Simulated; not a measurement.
Geometry (Å), basis def2-TZVP:
```xyz
3

Sc     0.02476     0.00735    -0.01054
I     -0.19562     2.14316    -1.75676
I      0.24587    -2.12785     1.73619
```

Output of a run of the program:

```
Functional definition: B3LYP
integrals: 0.13 GiB planned
1465 factors; integrals over basis functions are off by at most 2.8e-4 eV
mean field: 0.79 GiB planned
mean field evaluation 1: about -36899.2477 eV, gradient 3.3e1 eV
mean field evaluation 2: about -36406.5996 eV, gradient 4.6e2 eV
mean field evaluation 4: about -36721.9843 eV, gradient 2.9e2 eV
mean field evaluation 8: about -36903.1760 eV, gradient 1.8e-2 eV
mean field -36903.18187907 eV, -1356.1669201806 hartree, gradient 2.2e-5 eV, S^2 0.000000; 0 other end points of the search recorded, 0 dependent functions left out
the calculation of the forces begins
reference -36903.18210137 eV, -1356.1669283500 hartree; 35, 35 occupied and 110, 110 virtual orbitals, 1465 factors
relax step   1: F+E_penalty+E_count = -36903.37247298 eV  Δ(F+E_penalty+E_count) = +0.000e0 eV  max|allowed force component| = 1.250e0 eV/Å  Δτ_max = 0.0000 Å  (56 SCF iters, accepted)
these checks for a lower state are left out or cut short: starts, cluster_reference, orbital_swaps, neighbouring_geometries, increment
integrals: 0.13 GiB planned
1465 factors; integrals over basis functions are off by at most 3.9e-4 eV
mean field: 0.79 GiB planned
mean field evaluation 16: about -36903.4793 eV, gradient 2.2e-1 eV
mean field -36903.48170741 eV, -1356.1779386691 hartree, gradient 1.5e-5 eV, S^2 0.000000; 0 other end points of the search recorded, 0 dependent functions left out
the calculation of the forces begins
reference -36903.48192460 eV, -1356.1779466504 hartree; 35, 35 occupied and 110, 110 virtual orbitals, 1465 factors
relax step   2: F+E_penalty+E_count = -36903.68334391 eV  Δ(F+E_penalty+E_count) = -3.109e-1 eV  max|allowed force component| = 1.968e-1 eV/Å  Δτ_max = 0.1950 Å  (35 SCF iters, accepted)
these checks for a lower state are left out or cut short: starts, cluster_reference, orbital_swaps, neighbouring_geometries, increment
integrals: 0.13 GiB planned
1465 factors; integrals over basis functions are off by at most 3.7e-4 eV
mean field: 0.79 GiB planned
mean field -36903.48772568 eV, -1356.1781598364 hartree, gradient 6.8e-5 eV, S^2 0.000000; 0 other end points of the search recorded, 0 dependent functions left out
the calculation of the forces begins
reference -36903.48794344 eV, -1356.1781678388 hartree; 35, 35 occupied and 110, 110 virtual orbitals, 1465 factors
relax step   3: F+E_penalty+E_count = -36903.68766741 eV  Δ(F+E_penalty+E_count) = -4.324e-3 eV  max|allowed force component| = 6.695e-2 eV/Å  Δτ_max = 0.0265 Å  (32 SCF iters, accepted)
these checks for a lower state are left out or cut short: starts, cluster_reference, orbital_swaps, neighbouring_geometries, increment
integrals: 0.13 GiB planned
1465 factors; integrals over basis functions are off by at most 3.8e-4 eV
mean field: 0.79 GiB planned
mean field evaluation 32: about -36903.4879 eV, gradient 1.6e-5 eV
mean field -36903.48789740 eV, -1356.1781661470 hartree, gradient 6.9e-5 eV, S^2 0.000000; 0 other end points of the search recorded, 0 dependent functions left out
the calculation of the forces begins
reference -36903.48811501 eV, -1356.1781741438 hartree; 35, 35 occupied and 110, 110 virtual orbitals, 1465 factors
relax step   4: F+E_penalty+E_count = -36903.68827381 eV  Δ(F+E_penalty+E_count) = -6.064e-4 eV  max|allowed force component| = 8.407e-4 eV/Å  Δτ_max = 0.0069 Å  (31 SCF iters, accepted)
these checks for a lower state are left out or cut short: starts, cluster_reference, orbital_swaps, neighbouring_geometries, increment
integrals: 0.13 GiB planned
1465 factors; integrals over basis functions are off by at most 3.8e-4 eV
mean field: 0.79 GiB planned
mean field -36903.48789413 eV, -1356.1781660269 hartree, gradient 3.4e-5 eV, S^2 0.000000; 0 other end points of the search recorded, 0 dependent functions left out
the calculation of the forces begins
reference -36903.48811174 eV, -1356.1781740236 hartree; 35, 35 occupied and 110, 110 virtual orbitals, 1465 factors
relax step   5: F+E_penalty+E_count = -36903.68827487 eV  Δ(F+E_penalty+E_count) = -1.058e-6 eV  max|allowed force component| = 1.051e-3 eV/Å  Δτ_max = 0.0005 Å  (24 SCF iters, accepted)
these checks for a lower state are left out or cut short: starts, cluster_reference, orbital_swaps, neighbouring_geometries, increment
integrals: 0.13 GiB planned
1465 factors; integrals over basis functions are off by at most 3.8e-4 eV
mean field: 0.79 GiB planned
[...]
mean field -36903.48789612 eV, -1356.1781660999 hartree, gradient 4.6e-5 eV, S^2 0.000000; 0 other end points of the search recorded, 0 dependent functions left out
the calculation of the forces begins
reference -36903.48811372 eV, -1356.1781740966 hartree; 35, 35 occupied and 110, 110 virtual orbitals, 1465 factors
relax step   6: F+E_penalty+E_count = -36903.68827709 eV  Δ(F+E_penalty+E_count) = -2.216e-6 eV  max|allowed force component| = 1.559e-3 eV/Å  Δτ_max = 0.0008 Å  (24 SCF iters, accepted)
these checks for a lower state are left out or cut short: starts, cluster_reference, orbital_swaps, neighbouring_geometries, increment
integrals: 0.13 GiB planned
1465 factors; integrals over basis functions are off by at most 3.8e-4 eV
mean field: 0.79 GiB planned
mean field -36903.48790831 eV, -1356.1781665478 hartree, gradient 1.9e-5 eV, S^2 0.000000; 0 other end points of the search recorded, 0 dependent functions left out
the calculation of the forces begins
reference -36903.48812591 eV, -1356.1781745445 hartree; 35, 35 occupied and 110, 110 virtual orbitals, 1465 factors
relax step   7: F+E_penalty+E_count = -36903.68828928 eV  Δ(F+E_penalty+E_count) = -1.219e-5 eV  max|allowed force component| = 3.127e-3 eV/Å  Δτ_max = 0.0024 Å  (29 SCF iters, accepted)
these checks for a lower state are left out or cut short: starts, cluster_reference, orbital_swaps, neighbouring_geometries, increment
integrals: 0.13 GiB planned
1465 factors; integrals over basis functions are off by at most 3.8e-4 eV
mean field: 0.79 GiB planned
mean field -36903.48795711 eV, -1356.1781683414 hartree, gradient 1.7e-5 eV, S^2 0.000000; 0 other end points of the search recorded, 0 dependent functions left out
the calculation of the forces begins
reference -36903.48817472 eV, -1356.1781763381 hartree; 35, 35 occupied and 110, 110 virtual orbitals, 1465 factors
relax step   8: F+E_penalty+E_count = -36903.68833785 eV  Δ(F+E_penalty+E_count) = -4.857e-5 eV  max|allowed force component| = 6.242e-3 eV/Å  Δτ_max = 0.0048 Å  (29 SCF iters, accepted)
these checks for a lower state are left out or cut short: starts, cluster_reference, orbital_swaps, neighbouring_geometries, increment
integrals: 0.13 GiB planned
1465 factors; integrals over basis functions are off by at most 3.8e-4 eV
mean field: 0.79 GiB planned
mean field evaluation 64: about -36903.4882 eV, gradient 6.8e-5 eV
mean field -36903.48815850 eV, -1356.1781757422 hartree, gradient 6.8e-5 eV, S^2 0.000000; 0 other end points of the search recorded, 0 dependent functions left out
the calculation of the forces begins
reference -36903.48837609 eV, -1356.1781837383 hartree; 35, 35 occupied and 110, 110 virtual orbitals, 1465 factors
relax step   9: F+E_penalty+E_count = -36903.68858742 eV  Δ(F+E_penalty+E_count) = -2.496e-4 eV  max|allowed force component| = 1.398e-2 eV/Å  Δτ_max = 0.0116 Å  (32 SCF iters, accepted)
these checks for a lower state are left out or cut short: starts, cluster_reference, orbital_swaps, neighbouring_geometries, increment
integrals: 0.13 GiB planned
1465 factors; integrals over basis functions are off by at most 4.0e-4 eV
mean field: 0.79 GiB planned
mean field -36903.49007998 eV, -1356.1782463553 hartree, gradient 2.4e-5 eV, S^2 0.000000; 0 other end points of the search recorded, 0 dependent functions left out
the calculation of the forces begins
reference -36903.49029751 eV, -1356.1782543495 hartree; 35, 35 occupied and 110, 110 virtual orbitals, 1465 factors
relax step  10: F+E_penalty+E_count = -36903.69067041 eV  Δ(F+E_penalty+E_count) = -2.083e-3 eV  max|allowed force component| = 3.939e-2 eV/Å  Δτ_max = 0.0374 Å  (35 SCF iters, accepted)
these checks for a lower state are left out or cut short: starts, cluster_reference, orbital_swaps, neighbouring_geometries, increment
integrals: 0.13 GiB planned
1465 factors; integrals over basis functions are off by at most 4.3e-4 eV
mean field: 0.79 GiB planned
mean field -36903.52278874 eV, -1356.1794483800 hartree, gradient 2.3e-5 eV, S^2 0.000000; 0 other end points of the search recorded, 0 dependent functions left out
the calculation of the forces begins
reference -36903.52300690 eV, -1356.1794563971 hartree; 35, 35 occupied and 110, 110 virtual orbitals, 1465 factors
relax step  11: F+E_penalty+E_count = -36903.72429448 eV  Δ(F+E_penalty+E_count) = -3.362e-2 eV  max|allowed force component| = 1.229e-1 eV/Å  Δτ_max = 0.1717 Å  (40 SCF iters, accepted)
these checks for a lower state are left out or cut short: starts, cluster_reference, orbital_swaps, neighbouring_geometries, increment
integrals: 0.13 GiB planned
1465 factors; integrals over basis functions are off by at most 4.2e-4 eV
mean field: 0.79 GiB planned
mean field -36903.59585943 eV, -1356.1821336782 hartree, gradient 9.4e-6 eV, S^2 0.000000; 0 other end points of the search recorded, 0 dependent functions left out
the calculation of the forces begins
reference -36903.59607904 eV, -1356.1821417489 hartree; 35, 35 occupied and 110, 110 virtual orbitals, 1465 factors
relax step  12: F+E_penalty+E_count = -36903.80065126 eV  Δ(F+E_penalty+E_count) = -7.636e-2 eV  max|allowed force component| = 2.230e-1 eV/Å  Δτ_max = 0.1984 Å  (41 SCF iters, accepted)
these checks for a lower state are left out or cut short: starts, cluster_reference, orbital_swaps, neighbouring_geometries, increment
integrals: 0.13 GiB planned
1465 factors; integrals over basis functions are off by at most 3.8e-4 eV
mean field: 0.79 GiB planned
mean field evaluation 96: about -36903.6783 eV, gradient 1.6e-4 eV
mean field -36903.67834990 eV, -1356.1851651472 hartree, gradient 1.4e-5 eV, S^2 0.000000; 0 other end points of the search recorded, 0 dependent functions left out
the calculation of the forces begins
reference -36903.67857064 eV, -1356.1851732591 hartree; 35, 35 occupied and 110, 110 virtual orbitals, 1465 factors
relax step  13: F+E_penalty+E_count = -36903.88942453 eV  Δ(F+E_penalty+E_count) = -8.877e-2 eV  max|allowed force component| = 2.536e-1 eV/Å  Δτ_max = 0.1828 Å  (40 SCF iters, accepted)
these checks for a lower state are left out or cut short: starts, cluster_reference, orbital_swaps, neighbouring_geometries, increment
integrals: 0.13 GiB planned
1465 factors; integrals over basis functions are off by at most 3.9e-4 eV
mean field: 0.79 GiB planned
mean field -36903.74571746 eV, -1356.1876408593 hartree, gradient 1.6e-5 eV, S^2 0.000000; 0 other end points of the search recorded, 0 dependent functions left out
the calculation of the forces begins
reference -36903.74593809 eV, -1356.1876489674 hartree; 35, 35 occupied and 110, 110 virtual orbitals, 1465 factors
relax step  14: F+E_penalty+E_count = -36903.96779863 eV  Δ(F+E_penalty+E_count) = -7.837e-2 eV  max|allowed force component| = 3.369e-1 eV/Å  Δτ_max = 0.1954 Å  (39 SCF iters, accepted)
these checks for a lower state are left out or cut short: starts, cluster_reference, orbital_swaps, neighbouring_geometries, increment
integrals: 0.13 GiB planned
1465 factors; integrals over basis functions are off by at most 4.1e-4 eV
mean field: 0.79 GiB planned
mean field -36903.75793455 eV, -1356.1880898292 hartree, gradient 1.4e-5 eV, S^2 0.000000; 0 other end points of the search recorded, 0 dependent functions left out
the calculation of the forces begins
reference -36903.75815481 eV, -1356.1880979237 hartree; 35, 35 occupied and 110, 110 virtual orbitals, 1465 factors
relax step  15: F+E_penalty+E_count = -36903.98367501 eV  Δ(F+E_penalty+E_count) = -1.588e-2 eV  max|allowed force component| = 2.553e-1 eV/Å  Δτ_max = 0.0426 Å  (35 SCF iters, accepted)
these checks for a lower state are left out or cut short: starts, cluster_reference, orbital_swaps, neighbouring_geometries, increment
integrals: 0.14 GiB planned
1465 factors; integrals over basis functions are off by at most 4.3e-4 eV
mean field: 0.80 GiB planned
mean field -36903.76569077 eV, -1356.1883748651 hartree, gradient 2.5e-5 eV, S^2 0.000000; 0 other end points of the search recorded, 0 dependent functions left out
the calculation of the forces begins
reference -36903.76590997 eV, -1356.1883829205 hartree; 35, 35 occupied and 110, 110 virtual orbitals, 1465 factors
relax step  16: F+E_penalty+E_count = -36904.00170933 eV  Δ(F+E_penalty+E_count) = -1.803e-2 eV  max|allowed force component| = 1.472e-2 eV/Å  Δτ_max = 0.1117 Å  (34 SCF iters, accepted)
these checks for a lower state are left out or cut short: starts, cluster_reference, orbital_swaps, neighbouring_geometries, increment
integrals: 0.14 GiB planned
1465 factors; integrals over basis functions are off by at most 4.3e-4 eV
mean field: 0.80 GiB planned
mean field evaluation 128: about -36903.7661 eV, gradient 7.8e-4 eV
mean field -36903.76610391 eV, -1356.1883900477 hartree, gradient 1.5e-5 eV, S^2 0.000000; 0 other end points of the search recorded, 0 dependent functions left out
the calculation of the forces begins
reference -36903.76632313 eV, -1356.1883981037 hartree; 35, 35 occupied and 110, 110 virtual orbitals, 1465 factors
relax step  17: F+E_penalty+E_count = -36904.00176955 eV  Δ(F+E_penalty+E_count) = -6.022e-5 eV  max|allowed force component| = 1.182e-3 eV/Å  Δτ_max = 0.0046 Å  (28 SCF iters, accepted)
integrals: 0.14 GiB planned
1465 factors; integrals over basis functions are off by at most 4.3e-4 eV
mean field: 0.80 GiB planned
mean field -36903.76610391 eV, -1356.1883900477 hartree, gradient 1.5e-5 eV, S^2 0.000000; 1 other end points of the search recorded, 0 dependent functions left out
the calculation of the forces begins
reference -36903.76632313 eV, -1356.1883981037 hartree; 35, 35 occupied and 110, 110 virtual orbitals, 1465 factors
Total energy: -36904.00198876 eV, -1356.1970586561 hartree
Atom 0 at    -0.608454    -0.452176    -0.492450 Å, force     0.001182     0.000859     0.000899 eV/Å
Atom 1 at     0.169767     1.901097    -1.129926 Å, force    -0.000630    -0.000054    -0.000757 eV/Å
Atom 2 at     0.513693    -1.426258     1.591261 Å, force    -0.000552    -0.000805    -0.000143 eV/Å
Dipole moment:    -0.930257    -0.675133    -0.707951 e Å
```

### Question
Write an input that produces this run.

### Answer
Several could match; the one computed here: 
Input:
```yaml
crystal:
  periodic: [false, false, false]
  atoms:
    - {symbol: Sc, position_ang: [0.02475650, 0.00735441, -0.01054380]}
    - {symbol: I, position_ang: [-0.19561666, 2.14315632, -1.75675948]}
    - {symbol: I, position_ang: [0.24586645, -2.12784755, 1.73618775]}
basis:
  gaussian:
    orbitals: def2-TZVP
hamiltonian:
  xc: b3lyp
  dispersion: d3bj
total_charge: 1
relax: {f_tol: 0.002, max_steps: 150}
```
